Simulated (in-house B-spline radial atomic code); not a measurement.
Po⁶⁺. Computed with a B-spline radial atomic code. Model: all-electron spherical atom, spin shells full or empty, radial basis limit, no spin-orbit coupling, Breit or QED, empty-state partial waves extrapolated as (l+1/2)^-4, RPA, G0W0 and static COHSEX of the highest shell as one setting changes (uncorrelated shells keep exact exchange).

Empty levels are discrete states of a finite basis, so the steps are uneven.

Without the two-electron picture change, core correlation of heavy ions comes too large.

Given: element Po; charge 6; filled core Xe; hamiltonian one-electron scalar X2C; mean-field start Hartree-Fock; highest l of empty states 9; nuclear rms radius 5.5628 fm; lowest nl shells left uncorrelated 0; highest mean-field shell 5d; box radius 9.29 bohr.

Shell: 4f 7 7, 5d 5 5 (electrons up and down).

```
highest empty level kept (hartree)  RPA correlation energy (hartree)  G0W0 level (eV)  G0W0 minus most complete (meV)  COHSEX level (eV)  linearised minus solved G0W0 (meV)
                             16.33                           -1.3941          -110.32                           766.7            -111.84                                   0
                             32.67                           -2.1924          -110.64                           445.6            -112.66                                   0
                             57.17                           -2.7073          -110.81                           275.5            -113.09                                   0
                                98                                 ?                ?                               ?                  ?                                   ?
                            163.33                            -4.121          -110.97                           115.1            -113.54                                   0
                               294                           -4.7852          -111.01                            70.8            -113.67                                   0
                               490                           -5.3309          -111.04                            38.5            -113.76                                   0
                               980                                 ?                ?                               ?                  ?                                   ?
                              1960                           -6.1924          -111.08                             6.6            -113.86                                   0
                            4083.3                           -6.4321          -111.08                             1.9            -113.87                                   0
                              9800                           -6.5998          -111.08                             0.2            -113.87                                   0
                             32667                           -6.6989          -111.08                               0            -113.87                                   0
```

Task: What follows for highest empty level kept = 980?

Result: RPA correlation energy -5.8405 hartree; G0W0 level -111.07 eV; G0W0 minus most complete 16.1 meV; COHSEX level -113.83 eV; linearised minus solved G0W0 0 meV.

Task: What follows for highest empty level kept = 98?

Result: RPA correlation energy -3.4464 hartree; G0W0 level -110.91 eV; G0W0 minus most complete 170.6 meV; COHSEX level -113.37 eV; linearised minus solved G0W0 0 meV.

Cost: 12 timed runs behind this took 1.6 to 3 s of wall time each (median 2.3 s), on one thread of Arm Neoverse V1. The hosts were shared, so the times are rough.
